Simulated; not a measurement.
Bh83+, configuration [Ar] 3d6.

Method: scalar-relativistic Kohn-Sham, PBE, spin-polarised, spherical densities, point nucleus; open shells are filled with parallel spins first (spin-orbit coupling, left out, can overturn this in heavy ions); computed with a radial shooting solver on a logarithmic mesh with Libxc functionals.

Energy parts (hartree):
total: -33446.6595
kinetic: 45208.5791
electron-nucleus: -81857.8058
Hartree: 3559.2518
exchange-correlation: -356.6846

Orbitals (lengths in bohr, moments of r in powers of bohr; <r^-3> diverges for s and p1/2):
orbital  occ.  eigenvalue (hartree)  <r^-3>
1s up       1             -6534.102       -
1s down     1             -6534.091       -
2s up       1             -1501.851       -
2s down     1             -1500.950       -
2p up       3             -1215.125   94370
2p down     3             -1214.259   94520
3s up       1             -562.4742       -
3s down     1             -561.1099       -
3p up       3             -482.9959   26610
3p down     3             -481.7417   26510
3d up       5             -436.3680    2533
3d down     1             -434.8106    2527
4s up       0             -286.3738       -
4s down     0             -285.8626       -
4p up       0             -255.7594   10350
4p down     0             -255.2985   10320
4d up       0             -236.9014    1003
4d down     0             -236.3863    1001

The highest occupied level is 3d down at -11831.8 eV. The density falls to 0.001 e/bohr^3 at r = 0.42 bohr.

The run behind this took 0.16 s on one thread (processor not recorded).
